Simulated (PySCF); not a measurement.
**Substituent chemical shifts**

Parent skeleton `[CH3:1][Si:2]([PH2:3])([PH2:4])[Cl:5]`; one hydrogen on atom 1 is replaced by X. Hydrogens on one atom are averaged.

[PySCF 2.14.0 with density-fitted response routines: shielding tensors at PBE0/pcSseg-1 (GIAO); coordinates at the GFN2-xTB level; relativity neglected; one averaged value for each set of equivalent atoms; gas phase; one conformer]

Chemical shifts δ = σref − σ; TMS for $^{13}$C (σ = 186.93 ppm), $^{29}$Si (σ = 349.16 ppm), $^{1}$H (σ = 31.72 ppm); $^{31}$P (σ = 318.38 ppm) against H3PO4; HCl for $^{35}$Cl (σ = 949.78 ppm), all at this level.

(1) Order these by the shift of Si2, most shielded first.
A. X = vinyl
B. X = CHCl2
C. X = iPr
D. X = isopropenyl

(2) Order these by the shift of Cl5, most shielded first.
A. X = isopropenyl
B. X = vinyl
C. X = cBu
D. X = cPr
E. X = CHCl2
F. X = C2H5

(3) Order these by the shift of H(P3)/H(P4), most shielded first.
A. X = isopropenyl
B. X = cPr
C. X = CH2Cl

Results:

(1) B (43.1 ppm), A (46.8 ppm), C (48.8 ppm), D (51.9 ppm).

(2) D (19.7 ppm), F (31.4 ppm), A (38.4 ppm), B (50.9 ppm), C (63.6 ppm), E (69.2 ppm).

(3) A (1.34 ppm), B (1.54 ppm), C (1.74 ppm).

Experimental scales use liquid or dissolved standards, which lie at an offset from isolated H3PO4.

Timing: 9 timed runs behind this (PBE0/pcSseg-1 NMR shielding; inputs of 12 to 22 atoms) needed 23 to 95 s of wall time each (median 60 s), on one thread of various AMD EPYC and Arm Neoverse processors. The hosts were shared, so the times are rough.
